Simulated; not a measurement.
Reactions of `CB[SiH](O)S`.

Computed with an electronic-structure code on PBE0-D4/def2-TZVP structures; ΔE is electronic, products minus reactants. CBS: MP2 limit from def2 TZ/QZ plus the TZ coupled-cluster correction, frozen cores. This one scheme is used for every species. Each species was taken in one conformer, which may not be the lowest. Close contacts that the SMILES don't draw, and that count in the energies: S···B 2.13 Å in `CB[SiH](O)S`.

Problem. Order these by ΔE at CCSD(T)/CBS, lowest first. (An estimate is asked.)
A. `CB[SiH](O)S` + `NCF` → `CBNCF` + `O[SiH2]S`
B. `CB[SiH](O)S` + `BO` → `CBBO` + `O[SiH2]S`
C. `CB[SiH](O)S` + PH₃ → `CBP` + `O[SiH2]S`
D. `CB[SiH](O)S` + `O=C(O)O` → `CBOC(=O)O` + `O[SiH2]S`
E. `CB[SiH](O)S` + `CNC` → `CBN(C)C` + `O[SiH2]S`

Solution. E (-43.5 kcal/mol), A (-39.3 kcal/mol), D (-35.1 kcal/mol), C (-13.8 kcal/mol), B (+0.4 kcal/mol).

Largest T1 diagnostic: 0.015, for `CBP`.

Wall times of runs on species here: PBE0-D4/def2-TZVP vibrational analysis (9 runs), 8.5 s to 2.1 min each. They ran on 2 threads of various AMD EPYC, Arm Neoverse and Intel Xeon processors (where recorded), plus one NVIDIA H100 GPU for one of the runs. Some shared hosts and GPUs; development build.
